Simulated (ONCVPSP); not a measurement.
## mercury: what ONCVPSP 4.0.1 does with a changed input

Command:

```bash
oncvpsp.x < Hg.dat > Hg.out
```

Input:

```
# ATOM AND REFERENCE CONFIGURATION
# atsym  z   nc   nv     iexc    psfile
  Hg 80.00   10    4  -116133      upf
#
#   n    l    f
    1    0    2.00
    2    0    2.00
    2    1    6.00
    3    0    2.00
    3    1    6.00
    3    2   10.00
    4    0    2.00
    4    1    6.00
    4    2   10.00
    4    3   14.00
    5    0    2.00
    5    1    6.00
    5    2   10.00
    6    0    0.00
#
# PSEUDOPOTENTIAL AND OPTIMIZATION
# lmax
    2
#
#   l,   rc,      ep,       ncon, nbas, qcut
    0    1.30    0.00    3    7    7.70
    1    1.15    0.00    4    7    8.00
    2    1.90    0.00    3    8    9.80
#
# LOCAL POTENTIAL
# lloc, lpopt,  rc(5),   dvloc0
    4    5    1.05    0.00
#
# VANDERBILT-KLEINMAN-BYLANDER PROJECTORs
# l, nproj, debl
    0    2    3.70
    1    2    1.40
    2    1    3.30
#
# MODEL CORE CHARGE
# icmod, fcfact, rcfact
    3    1.75    1.75
#
# LOG DERIVATIVE ANALYSIS
# epsh1, epsh2, depsh
   -6.00    5.00    0.04
#
# OUTPUT GRID
# rlmax, drl
    6.00    0.01
#
# TEST CONFIGURATIONS
# ncnf
    4
# nvcnf
#   n    l    f
    4
    5    0    2.00
    5    1    6.00
    5    2   10.00
    6    0    2.00
#
    4
    5    0    2.00
    5    1    6.00
    5    2   10.00
    6    0    0.00
#
    4
    5    0    2.00
    5    1    6.00
    5    2    9.00
    6    0    0.00
#
    5
    5    0    2.00
    5    1    6.00
    5    2   10.00
    6    0    0.00
    6    1    1.00
#
```

This is an input that runs to its end, with one change: occupation of the last valence shell set to 0.00. The unchanged file is no sound one. Note: no bound ghost flagged; GHOST(+) flagged for s at 134.5 eV.

Task: How does the run end?

Result: The program refuses the input: "test_data: f <= 0.0, reference configuration line 14".

```
ONCVPSP  (Optimized Norm-Conservinng Vanderbilt PSeudopotential)
scalar-relativistic version 4.0.1

test_data: f <= 0.0, reference configuration line  14
ERROR: test_data found   1 ERROR; stopping
```
